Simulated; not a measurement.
Correlation energies from several functionals, in hartree. Species: Hs+ [Rn] 5f14 6d5 7s2; Dy63+ [He] 2s1; Og [Rn] 5f14 6d10 7s2 7p6; K4+ [Ne] 3s2 3p3; Se+ [Ar] 3d10 4s2 4p3. Calculated with a radial shooting solver on a logarithmic mesh with Libxc functionals: non-relativistic Kohn-Sham, exchange-only B88, spin-polarised, spherical densities, point nucleus. Every spin shell is full or empty, so the densities are truly spherical. Functionals are evaluated on that one density, not self-consistently.

functional,Hs+,Dy63+,Og,K4+,Se+
PW92,-11.617,-0.38670,-12.883,-1.2615,-2.9839
PZ,-11.628,-0.38745,-12.905,-1.2546,-2.9781
Wigner,-5.7261,-0.11985,-6.4039,-0.71594,-1.6812
Chachiyo,-11.498,-0.38402,-12.759,-1.2369,-2.9386
P86,-7.8545,-0.31260,-8.7816,-0.65884,-1.8024
PW91,-7.5057,-0.095894,-8.3869,-0.63765,-1.7222
AM05,-11.019,-0.33864,-12.233,-1.1448,-2.7566
TPSS,-7.0138,-0.057344,-7.8492,-0.57908,-1.5873
revTPSS,-7.0629,-0.059126,-7.9039,-0.59206,-1.6116
r2SCAN,-7.0915,-0.063526,-7.9095,-0.57975,-1.6048
B95,-8.7937,-0.13688,-9.8515,-0.69746,-1.9020
Tao-Mo,-6.8961,-0.041710,-7.7185,-0.52704,-1.5126

Run times: 5 timed runs behind this took 0.1 to 0.51 s of wall time each (median 0.26 s), on one thread (processor not recorded).
